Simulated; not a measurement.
C₄H₂Na₂⁺, that is (NaCCH)2 ring with one electron fewer. Total charge 1; doublet. Geometry r2SCAN-D4/def2-SVP; atoms count from 1.

```xyz
8

Na    0.8345   -0.0855   -1.3814
C    -1.5925   -0.3121   -0.9470
C    -2.6832   -0.5156   -1.5419
Na   -0.8339    0.0805    1.3821
C     1.5928    0.3094    0.9474
C     2.6830    0.5173    1.5416
H    -3.6193   -0.6905   -2.0558
H     3.6186    0.6964    2.0551
```

Q: Estimate the Mulliken populations from the PBE0/def2-TZVP orbitals of the program.

A: 
```json
{"atom": "Na1", "charge (e)": "0.91", "spin (α − β)": "-0.01"}
{"atom": "C2", "charge (e)": "-0.23", "spin (α − β)": "0.21"}
{"atom": "C3", "charge (e)": "-0.41", "spin (α − β)": "0.31"}
{"atom": "Na4", "charge (e)": "0.91", "spin (α − β)": "-0.01"}
{"atom": "C5", "charge (e)": "-0.23", "spin (α − β)": "0.21"}
{"atom": "C6", "charge (e)": "-0.41", "spin (α − β)": "0.31"}
{"atom": "H7", "charge (e)": "0.23", "spin (α − β)": "-0.01"}
{"atom": "H8", "charge (e)": "0.23", "spin (α − β)": "-0.01"}
```
Mulliken values depend strongly on the basis.

Q: Where does the spin sit?

A: Summed by element: Na -0.02, C 1.04, H -0.02, of 1 unpaired in all. Largest on single atoms: C3 0.31, C6 0.31, C5 0.21.

Q: And the Mayer bond orders between heavy atoms (over 0.3)?

A: C2–C3 3.05 (1.26 Å); C5–C6 3.05 (1.26 Å).
